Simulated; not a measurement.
Ligand exchange: C3H8 + BH(CH3)I → C3H7I + BH2(CH3)

Gas-phase species: C3H8 (propane) `CCC`, singlet; BH(CH3)I, singlet; C3H7I (1-iodopropane) `CCCI`, singlet; BH2(CH3), singlet. The partners trade H for I: C–H and B–I bonds give way to C–I and B–H.

Shapes, held fixed at every level: PBE0-D4/def2-TZVP. Flexible molecules stand in one conformer, not always the lowest. Programs: an electronic-structure code. Electronic energies: no zero-point or thermal term.

```csv
level,kind,ΔE (kJ/mol),less CCSD(T)/def2-TZVPP
HF/def2-TZVPP,Hartree–Fock,+122.3,+1.1
PBE-D4/def2-TZVPP,GGA,+124.2,+3.0
r2SCAN-D4/def2-TZVPP,meta-GGA,+126.4,+5.2
B3LYP-D4/def2-TZVPP,global hybrid,+118.4,-2.8
B2PLYP/def2-TZVPP,double hybrid,+122.3,+1.1
CCSD/def2-TZVPP,coupled cluster or CI,+121.4,+0.2
CCSD(T)/def2-TZVPP,coupled cluster or CI,+121.2,0.0
```

The highest level, CCSD(T)/def2-TZVPP, gives ΔE = +121.2 kJ/mol; the levels span +118.4 to +126.4. The column of differences is taken from that level and isn't an error. No measured value is set beside it here. For atoms past krypton def2 sets carry core potentials with scalar relativity. Outer-core shells of I are correlated, in sets that cover them unevenly.

Cost: 24 timed runs behind this (inputs of 7 to 11 atoms) took 1.5 s to 3 min of wall time each (median 4.2 s), on 1 to 4 threads of Arm Neoverse V1 or Arm Neoverse V2 (where recorded). Some hosts were shared with other jobs. The program was a development build.
